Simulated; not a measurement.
The numbers below are computed, except where a source is named.
Task: The table gives one normalised radial function P(r) = r R(r) (large component) of Bh101+ in [He] 2s2 2p2 (r in bohr). Code: a radial shooting solver on a logarithmic mesh with Libxc functionals. Model: Dirac Kohn-Sham, PBE, spin-unpolarised, spherical densities, finite nucleus; open shells fill j = l - 1/2 first; Fermi nuclear charge, rms radius 5.97 fm (estimated from 0.836 A^(1/3) + 0.57 fm).

r          P
0.00134   4.8283
0.001831  5.5857
0.002501  6.3364
0.003444  7.0156
0.004705  7.4708
0.006428  7.5748
0.008781  7.1840
0.012     6.2198
0.01652   4.7133
0.02257   3.0257
0.03083   1.5380
0.04212   0.5684
0.05801   0.1301
0.07925   0.0169
0.1083    0.0010
0.1479    0.0000
0.2037    0.0000
0.2783    0.0000

Which n and l does it have? It may be an empty orbital.

Result: n = 1, l = 0: the number of nodes gives n - l - 1 = 0, the rise at small r points to l (this Dirac orbital starts outside the nucleus as r^gamma with gamma = sqrt((l + 1)^2 - (Z/c)^2) = 0.62; the j = 1/2 orbital of l + 1 starts with the same power, but with a smaller coefficient, and then steepens), and the extent must fit the shell. The curve is that of 1s1/2. 1s1/2: eigenvalue -183643 eV, 0 radial nodes, <r> = 0.0107 bohr, 90 % of the charge inside 0.0202 bohr.

The calculation behind this took 0.06 s (wall time) on one thread of Arm Neoverse N1. The host was shared with other jobs.
